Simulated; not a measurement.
All-electron atom: the americium ion Am52+ in [Ar] 3d10 4s1 4p6 4d7 5d1 (not the ground configuration).

Calculated with a radial shooting solver on a logarithmic mesh with Libxc functionals: Dirac Kohn-Sham, BLYP, spin-unpolarised, spherical densities, point nucleus; open shells fill j = l - 1/2 first.

Energy parts (Ry):
part                        energy
total                  -57004.7836
kinetic                 72205.8069
electron-nucleus      -139976.8886
Hartree                 11560.7396
exchange-correlation     -794.4416

Orbitals (lengths in bohr, moments of r in powers of bohr):
orbital  occ.  eigenvalue (Ry)      <r>
1s1/2       2        -9412.249  0.01299
2s1/2       2        -1940.144  0.05369
2p1/2       2        -1879.211  0.04330
2p3/2       4        -1548.225  0.05395
3s1/2       2        -637.7581   0.1389
3p1/2       2        -610.7612   0.1302
3p3/2       4        -532.1292   0.1485
3d3/2       4        -491.0416   0.1277
3d5/2       6        -475.3133   0.1330
4s1/2       1        -287.8006   0.2826
4p1/2       2        -275.7258   0.2779
4p3/2       4        -250.3088   0.3058
4d3/2       4        -232.0789   0.2931
4d5/2       3        -227.0024   0.3006
5s1/2       0        -162.0140   0.4902
5p1/2       0        -156.2057   0.4907
5p3/2       0        -145.4377   0.5278
5d3/2       1        -136.6589   0.5246
5d5/2       0        -134.4502   0.5341

The highest occupied level is 5d3/2 at -1859.3 eV. The configuration is held as typed, so some empty levels lie below it. The density falls to 0.001 e/bohr^3 at r = 1.10 bohr.

Cost: the run behind this took 0.11 s on one thread (processor not recorded).
